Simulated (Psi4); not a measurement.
Two rigid molecules brought together: F2 ··· ClF (SMILES FF and FCl). Monomers: optimised at B3LYP-D3(BJ) (def2-TZVP), held rigid. Orientation: a random orientation, not optimised. The monomers approach along the line of their centres of mass (distance R); nothing else relaxes.

Geometry at R = 3.22 Å (first 2 atoms: monomer A):
```
4

F      0.6982     0.0000     0.0000
F     -0.6982     0.0000     0.0000
F      0.3508    -2.2593    -2.3288
Cl    -0.5418    -1.1205    -3.1027
```

Method: SAPT0/jun-cc-pVDZ, frozen core (Psi4).

Components in kcal/mol:

```tsv
R / Å	electrostatics	exchange	induction	dispersion	total
2.60	-3.20	9.69	-0.42	-1.42	4.64
2.85	-1.22	3.84	-0.16	-0.84	1.62
2.98	-0.73	2.37	-0.09	-0.65	0.89
3.22	-0.28	0.97	-0.04	-0.41	0.24
3.42	-0.12	0.46	-0.02	-0.28	0.03
3.59	-0.06	0.24	-0.01	-0.21	-0.04
3.92	-0.01	0.07	0.00	-0.12	-0.07
4.19	0.00	0.02	0.00	-0.08	-0.06
4.73	0.00	0.00	0.00	-0.04	-0.03
5.40	0.00	0.00	0.00	-0.02	-0.02
6.45	0.00	0.00	0.00	-0.01	0.00
7.73	0.00	0.00	0.00	0.00	0.00
```
